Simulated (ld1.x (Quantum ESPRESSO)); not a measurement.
# mendelevium ultrasoft: all-electron and pseudo phase curves

ld1.x (Quantum ESPRESSO) 7.5 input, shortened:

```
&input
   title='Md', zed=101., rel=2, dft='PW91', iswitch=3,
   config='[Rn] 5f13 6d0 7s2 7p0', rel_dist='average'
 /
 &inputp
   pseudotype=3, tm=.true., lloc=-2, rcloc=1.65,
   nlcc=.false.,
   which_augfun='PSQ', rmatch_augfun=1.15
 /
8
6S  1  0   2.00   0.00  2.10  2.45  0.0
7S  2  0   2.00   0.00  2.10  2.45  0.0
6P  2  1   6.00   0.00  2.90  3.10  0.0
7P  3  1   0.00   0.00  2.90  3.10  0.0
6D  3  2   0.00   0.00  3.50  4.20  0.0
6D  3  2   0.00   1.00  3.50  4.20  0.0
5F  4  3  13.00   0.00  1.15  1.25  0.0
5F  4  3   0.00   0.20  1.15  1.25  0.0
 &test
   configts(1)='5f13 6s2 6p6 6d0 7s2 7p0'
 /
```

Open shells are filled in proportion to 2j + 1 (rel_dist='average').

The phase is arctan(r·u′/u) with u = r·R(r), unwrapped; energies in Ry, scanned from -7 to 5 Ry. A pole is an energy at which the radial function vanishes at the test radius. The pseudo phase is shifted by a multiple of π to meet the all-electron one at the reference energy, and phase errors are pseudo minus all-electron; the curves can meet again beyond the range given. Levels narrower than the energy grid can be missing from the lists of poles.

For each channel, where are the poles, and over which energies does the pseudopotential scatter like the atom?

| channel | radius (bohr) | reference energy (Ry) | poles, all-electron | poles, pseudo | unbroken range about the reference energy with phases within 0.05 rad | phase error 1 Ry above the reference energy (rad) |
| --- | --- | --- | --- | --- | --- | --- |
| s | 4.55 | -0.31 | 0.03, 2.64 | 0.03, 2.63 | below 4.0 | -0.000 |
| p1/2 | 4.55 | -0.10 | 0.53, 3.30 | 0.52, 2.98 | below 1.3 | -0.006 |
| d3/2 | 4.55 | -0.05 | 0.14, 2.04 | 0.14, 1.95, 4.32 | below 2.4 | -0.001 |
| d5/2 | 4.55 | -0.02 | 0.21, 2.15 | 0.21, 2.02, 4.27 | below 2.3 | -0.000 |
| f5/2 | 4.55 | -0.48 | 1.57, 4.08 | 1.57, 4.09 | the whole range | +0.000 |
| f7/2 | 4.55 | -0.32 | -0.30, 1.59, 4.13 | -0.30, 1.59, 4.13 | the whole range | +0.000 |

A Bessel basis up to 400 Ry misses an occupied level by 0.02 Ry, so cutoffs and ghosts were not judged. Its overlap operator is not positive definite in a basis up to 400 Ry (lowest eigenvalue p3/2 -0.31), so the file is unfit for use: the generalised eigenproblem breaks down once the basis is large enough, and its test numbers describe a broken file.

Phases in the s channel:

```tsv
E (Ry)	all-electron	pseudo
-7.00	1.486	1.486
-6.48	1.482	1.482
-5.96	1.478	1.478
-5.44	1.474	1.474
-4.92	1.468	1.468
-4.40	1.462	1.462
-3.88	1.454	1.454
-3.36	1.444	1.444
-2.84	1.431	1.431
-2.32	1.413	1.413
-1.80	1.385	1.385
-1.28	1.334	1.334
-0.76	1.170	1.170
-0.24	-1.222	-1.222
0.28	-1.687	-1.687
0.80	-1.974	-1.974
1.32	-3.999	-4.002
1.84	-4.562	-4.563
2.36	-4.676	-4.677
2.88	-4.739	-4.742
3.40	-4.803	-4.809
3.92	-4.920	-4.953
4.44	-5.785	-6.742
4.96	-7.592	-7.691
```

Time and hardware: the calculation behind this took 4.3 s on one thread (processor not recorded).
